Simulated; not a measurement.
Reactions of BFH4SeSi (`B[SiH](F)[SeH]`).

Isolated molecules relaxed with PBE0-D4/def2-TZVP; ΔE leaves out vibrations. CBS: MP2 limit from def2 TZ/QZ plus the TZ coupled-cluster correction, frozen cores. This one scheme is used for every species, atoms too. DFT in def2-TZVPP. No spin–orbit coupling; open shells (•) take unrestricted orbitals. Spin–orbit coupling would lower the free atoms: a little for B, F, Si; clearly for Se. def2 core potentials past Kr. For Ga, Se, Sn outer-core shells are correlated without core-valence functions, so the limit isn't a true one: a few kJ/mol of doubt a bond, and 10 to 20 or more in all where bonds break to atoms. Scalar relativity is left out up to krypton. Each species was taken in one conformer, which may not be the lowest. Close contacts that the SMILES don't draw, and that count in the energies: Se···B 2.25 Å in `B[SiH](F)[SeH]`; S···B 2.08 Å in `B[SiH](F)S`.

```tsv
reaction	PBE0-D4 (kJ/mol)	PBE-D4 (kJ/mol)
`B[SiH](F)[SeH]` + `[NH2][Sn]([NH2])([F])[F]` → `[NH2][Sn]([F])([F])[SeH]` + `B[SiH](N)F`	-42	-29
`B[SiH](F)[SeH]` + `C[O][Ga]([F])[SH]` → `[F][Ga]([SH])[SeH]` + `B[SiH](F)OC`	-60	-42
`B[SiH](F)[SeH]` + `N[SiH](F)F` → `B[SiH](N)F` + `F[SiH](F)[SeH]`	47	56
`B[SiH](F)[SeH]` + H₂Se → `B[SeH]` + `F[SiH2][SeH]`	-83	-73
`B[SiH](F)[SeH]` + NH₃ → `B[SiH](N)F` + H₂Se	37	50
`B[SiH](F)[SeH]` + `C=C[SiH](F)F` → `F[SiH](F)[SeH]` + `B[SiH](F)C=C`	43	53
`B[SiH](F)[SeH]` + `C[S][AlH2]` → `C[SiH](F)[SeH]` + `B[S][AlH2]`	-145	-130
`B[SiH](F)[SeH]` + H₂S → `B[SiH](F)S` + H₂Se	9	9
`B[SiH](F)[SeH]` + `[AlH2][SH]` → `B[S][AlH2]` + `F[SiH2][SeH]`	-72	-60
`B[SiH](F)[SeH]` → B• + F• + 4 H• + Se• + Si•	2573	2616
```

Give the CCSD(T)/CBS values in the same order. (An estimate is asked.)

The program gave: -57, -77, 31, -103, 17, 28, -164, 13, -90, 2581 kJ/mol.

Largest T1 diagnostic: 0.014, for `C[O][Ga]([F])[SH]`.

Wall times of runs on species here (3 to 11 atoms): PBE-D4/def2-TZVPP single point (21 runs), 0.2 to 4.5 s each on 2 to 4 threads; PBE0-D4/def2-TZVP vibrational analysis (19 runs), 2.9 s to 3.5 min each on 2 to 4 threads, plus one NVIDIA H100 GPU for 2 of the runs. They ran on various AMD EPYC, Arm Neoverse and Intel Xeon processors (where recorded). Some hosts and some GPUs were shared, and the program was a development build.
